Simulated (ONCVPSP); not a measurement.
Pseudopotential generation for Ge (Z = 32): ONCV, LDA (Perdew-Wang 92), scalar-relativistic.

* Element: Ge (Z = 32)
* Generator: ONCVPSP 4.0.1
* Type: optimised norm-conserving Vanderbilt (ONCV)
* Functional: LDA (Perdew-Wang 92)
* Relativity: scalar-relativistic
* Frozen core: [Ar] 3d10
* Valence charge: 4
* Reference configuration: 4s2 4p2
* Partial waves: 4s: rc 1.25 bohr, ncon 4, nbas 8, qcut 5.9 1/bohr, 2 projectors, debl 0.7 Ha; 4p: rc 2.30 bohr, ncon 3, nbas 7, qcut 3.3 1/bohr, 2 projectors, debl 3.6 Ha
* Local potential: polynomial inside 0.80 bohr (lpopt 4, dvloc0 1 Ha)
* Core correction: Teter function, fcfact 5.75, rcfact 1.05

All-electron outer shells of the reference configuration (LDA (PZ), scalar-relativistic, ld1.x):

```json
{"shell": "3p", "level (eV)": "-115.38", "outermost node (bohr)": "0.23", "outermost maximum (bohr)": "0.54"}
{"shell": "3d", "level (eV)": "-29.55", "outermost node (bohr)": "–", "outermost maximum (bohr)": "0.50"}
{"shell": "4s", "level (eV)": "-11.95", "outermost node (bohr)": "0.77", "outermost maximum (bohr)": "1.73"}
{"shell": "4p", "level (eV)": "-4.05", "outermost node (bohr)": "0.82", "outermost maximum (bohr)": "2.19"}
```

(1) Does the generator finish with these settings?

Answers

(1) No. ONCVPSP 4.0.1 stopped with "optimize: ERROR ps0norm > uunorm, code will stop": the continuity conditions at rc already need more norm inside rc than the all-electron wave has, so norm conservation cannot be met. It happened in the s channel.

Time and hardware: the ONCVPSP run behind this lasted 0.49 s of wall time on one thread (processor not recorded).
